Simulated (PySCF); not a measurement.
## `[SiH3]CSC`, C2H8SSi

Geometry:
```csv
atom,x (Å),y (Å),z (Å)
C1,2.387,0.275,0.353
S2,0.870,-0.088,1.259
C3,-0.333,-0.027,-0.085
Si4,-2.078,-0.398,0.546
H5,2.345,1.269,-0.117
H6,2.588,-0.488,-0.415
H7,3.208,0.264,1.083
H8,-0.080,-0.768,-0.864
H9,-0.336,0.970,-0.558
H10,-2.483,0.608,1.571
H11,-2.130,-1.763,1.149
H12,-3.026,-0.334,-0.608
```

Computed, not measured: PySCF, GIAO B3LYP/pcSseg-0 magnetisability, rotational g tensor and spin-rotation constants, non-relativistic, gas phase. Geometry: PBE0-D3(BJ)/def2-SVP.

Question: How diamagnetic is it, and how anisotropic?

Answer: Isotropic -1170 × 10⁻³⁰ J/T², or -70.5 × 10⁻⁶ cm³/mol; principal values -1248, -1162, -1101 × 10⁻³⁰ J/T², anisotropy 128 × 10⁻³⁰ J/T² (root of half the summed squared differences of the principal values). The susceptibility is in cgs units.

Question: Split it along the inertial axes a, b, c into diamagnetic and paramagnetic parts about the centre of mass, with the quadrupole moment.

Answer: 
| axis | χ (10⁻⁶ cm³/mol) | diamagnetic (10⁻⁶ cm³/mol) | paramagnetic (10⁻⁶ cm³/mol) | summed x² of all electrons (Å²) | quadrupole Θ (D Å) |
| --- | --- | --- | --- | --- | --- |
| a | -74.8 | -182.2 | 107.4 | 161.0 | +4.13 |
| b | -70.3 | -748.5 | 678.2 | 27.5 | -2.08 |
| c | -66.3 | -800.0 | 733.7 | 15.4 | -2.05 |

Anisotropies 2χaa − χbb − χcc = -13.1 and 2χbb − χaa − χcc = +0.6 × 10⁻⁶ cm³/mol. Θ is traceless in Buckingham's convention.

Question: And the rotational g tensor?

Answer: 
```
axis  rotational constant (GHz)        g  nuclear part  electronic part
   a                    14.8657  -0.0248        0.7252          -0.7500
   b                     1.8801  -0.0039        0.5951          -0.5990
   c                     1.7406  -0.0069        0.5930          -0.5999
```
Asymmetric top; isotopes 12C, 1H, 32S, 28Si; no vibrational averaging.

Timing: a run of the PySCF calculation behind this (12 atoms in its input) took 5.7 s of wall time on one thread of Intel Xeon Platinum 8488C, with a peak memory of 0.53 GiB. The host was shared, so the time is rough.
